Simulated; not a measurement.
All-electron atom: Rb2+ in [Ar] 3d10 4s2 4p5.

Method: scalar-relativistic Kohn-Sham, LDA (Slater exchange, Perdew-Zunger correlation), spin-unpolarised, spherical densities, point nucleus; computed with a radial shooting solver on a logarithmic mesh with Libxc functionals.

Energy parts (Ry):
| part | energy |
|---|---|
| total | -5952.93455 |
| kinetic | 6094.93811 |
| electron-nucleus | -14304.05895 |
| Hartree | 2449.17222 |
| exchange-correlation | -192.98594 |

Orbitals (lengths in bohr, moments of r in powers of bohr):
\begin{tabular}{lrrr}
orbital & occ. & eigenvalue (Ry) & <r> \\ \hline
1s & 2 & -1104.724 & 0.04034 \\
2s & 2 & -148.8871 & 0.1781 \\
2p & 6 & -132.2761 & 0.1552 \\
3s & 2 & -23.30294 & 0.5115 \\
3p & 6 & -17.97532 & 0.5193 \\
3d & 10 & -9.13138 & 0.5250 \\
4s & 2 & -3.71380 & 1.420 \\
4p & 5 & -2.49107 & 1.635 \\
4d & 0 & -0.94404 & 2.543 \\
4f & 0 & -0.28307 & 7.096 \\
5s & 0 & -0.96058 & 3.583 \\
5p & 0 & -0.68971 & 4.324 \\
\end{tabular}

The highest occupied level is 4p at -33.893 eV. The density falls to 0.001 e/bohr^3 at r = 3.41 bohr.

Timing: the run behind this took 0.1 s of wall time on one thread of Arm Neoverse V2. The host was shared with other jobs.
